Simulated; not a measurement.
Reactions of CH2BBrFN, SMILES `C=NB(F)Br`.

Calculated with an electronic-structure code (gas phase, PBE0-D4/def2-TZVP geometries, no zero-point term in ΔE). CBS: MP2 limit from def2 TZ/QZ plus the TZ coupled-cluster correction, frozen cores. This one scheme is used for every species. DFT in def2-TZVPP. B3LYP here is the variant with VWN-RPA as its local correlation; programs differ in this. Elements past krypton have def2 core potentials. For Br, Sn outer-core shells are correlated without core-valence functions, which leaves a few kJ/mol of doubt a bond. Scalar relativity is left out up to krypton. Each species was taken in one conformer, which may not be the lowest.

| reaction | HF/CBS(def2) (kJ/mol) | ωB97M-V (kJ/mol) | B3LYP-D4 (kJ/mol) | r2SCAN-D4 (kJ/mol) |
| --- | --- | --- | --- | --- |
| `C=NB(F)Br` + `CCCS` → `CCB(F)Br` + `C=NCS` | 80 | 80 | 85 | 82 |
| `C=NB(F)Br` + HCl → `FB(Cl)Br` + `C=N` | 0 | -3 | 6 | 0 |
| `C=NB(F)Br` + CH₄ → `C=NB(C)F` + HBr | 69 | 67 | 70 | 72 |
| `C=NB(F)Br` + HBr → `FB(Br)Br` + `C=N` | 15 | 11 | 18 | 13 |
| `C=NB(F)Br` + `[F][ZnH]` → `C=NB(F)F` + `[ZnH][Br]` | -172 | -140 | -134 | -133 |
| `C=NB(F)Br` + `[Cl][SnH3]` → `FB(Cl)Br` + `C=[N][SnH3]` | 120 | 101 | 106 | 102 |
| `C=NB(F)Br` + H₂O → `C=NB(O)F` + HBr | -67 | -51 | -48 | -47 |
| `C=NB(F)Br` + `F[SiH2][SiH3]` → `FB([SiH3])Br` + `C=N[SiH2]F` | 27 | 31 | 38 | 39 |
| `C=NB(F)Br` + `[NH2][AlH][Cl]` → `C=NBF` + `[NH2][Al]([Cl])[Br]` | -99 | -89 | -89 | -90 |
| `C=NB(F)Br` + `N[SiH](F)Cl` → `FB(F)Br` + `C=N[SiH](N)Cl` | 34 | 35 | 40 | 39 |

Give the CCSD(T)/CBS values in the same order. (Best estimate.)

Computed: 78, -4, 70, 5, -135, 95, -45, 29, -91, 36 kJ/mol.

Largest T1 diagnostic: 0.018, for `[F][ZnH]`.

Wall-clock times of runs on species here (2 to 12 atoms): PBE0-D4/def2-TZVPP single point (27 runs), 0.2 to 4.6 s each; r2SCAN-D4/def2-TZVPP single point (27 runs), 0.45 to 8 s each; PBE0-D4/def2-TZVP relaxation (27 runs), 0.65 to 91 s each; PBE0-D4/def2-TZVP vibrational analysis (25 runs), 0.8 s to 2.3 min each. They ran on 2 to 4 threads of various AMD EPYC, Arm Neoverse and Intel Xeon processors (where recorded). Some hosts were shared with other jobs. The program was a development build.
